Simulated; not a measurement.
Consider the formal exchange of groups at a B–S bond: `CBSCF` + `CS[SiH3]` → `CB[SiH2]SC` + `FCS`.

Calculated with an electronic-structure code (gas phase, PBE0-D4/def2-TZVP geometries, no zero-point term in ΔE). CCSD(T)/CBS adds triple-zeta CCSD(T) − MP2 to the extrapolated MP2 energy (def2 sets, frozen cores). Functionals use def2-TZVPP. B3LYP here is the variant with VWN-RPA as its local correlation; programs differ in this. Each species was taken in one conformer, which may not be the lowest.

(1) Is it downhill or uphill in electronic energy at CCSD(T)/CBS, and by how much? (An estimate is asked.)

(2) What do these levels give: PBE-D4, PBE0-D4, B3LYP-D4, ωB97X-V, ωB97M-V, PBE, r2SCAN, B3LYP, HF/def2-QZVPP, SCS-MP2/def2-QZVPP, MP2/CBS(def2), CCSD/CBS(def2)? (Best estimate.)

Largest T1 diagnostic among the species: 0.013.

Answers

(1) The program gave: Uphill: ΔE = +114.0 kJ/mol.

(2) Computed: PBE-D4 111.0, PBE0-D4 111.3, B3LYP-D4 112.9, ωB97X-V 111.4, ωB97M-V 115.3, PBE 112.2, r2SCAN 116.5, B3LYP 114.7, HF/def2-QZVPP 113.3, SCS-MP2/def2-QZVPP 118.8, MP2/CBS(def2) 121.5, CCSD/CBS(def2) 111.8 kJ/mol.

Wall-clock times of runs on species here (6 to 14 atoms): PBE-D4/def2-TZVPP single point (4 runs), 1.1 to 4.2 s each; CCSD(T)/def2-TZVPP single point (4 runs), 14 s to 7.3 min each. They ran on 2 to 4 threads of Arm Neoverse V1 or Arm Neoverse V2 (where recorded). Some hosts were shared with other jobs. The program was a development build.
